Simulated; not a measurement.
One step, two centres

1,2-elimination, with the central atom changed down its group and all else kept; in the first member these bonds form or tighten: H–N; these break or loosen: B–N, H–N.

Gas-phase electronic energies, without zero-point energy, by CCSD(T) at an estimated basis limit (MP2 extrapolated from triple and quadruple zeta, plus CCSD(T) − MP2 in triple zeta); the program, def2-TZVPP and QZVPP, frozen cores, on PBE0-D4/def2-TZVP structures. Extrapolation: Hartree–Fock as exp(−7.88 √X), correlation as X^−2.97. All energies, in eV, count from the reactant; the end structure is reached by relaxing down from the saddle. Brackets give SMILES, or, where every atom is bracketed, only which atoms are joined. Steps whose reference was doubtful or whose search ended elsewhere are left out.

| reactants | products | saddle | end structure |
| --- | --- | --- | --- |
| CH₇BN₂ ([CH3][NH][BH][NH2]) | CH₅N ([CH3][NH2]) + BNH₂ ([BH][NH]), still joined by a dative B–N bond | ? | 1.872 |
| CH₇AlN₂ ([CH3][NH][AlH][NH2]) | AlNH₂ ([NH][AlH]) + CH₅N ([CH3][NH2]), still joined by a dative Al–N bond | 2.444 | 2.146 |

What is the height of the saddle for CH₇BN₂ ([CH3][NH][BH][NH2])? (To be estimated.)

By the calculation: 2.531 eV relative to the reactant, the higher of the two.

No T1 diagnostic of these runs exceeds 0.016.

For scale, one of the runs: CCSD(T)/def2-TZVPP, 233 basis functions, launched by `dft run in.yaml --threads 4 --pin off --events-out ev --progress --plain --max-ram 9574MiB`. The run took 89 s on 4 CPU threads of an Intel Xeon (shared host), with 4.2 GiB of host memory at its peak.
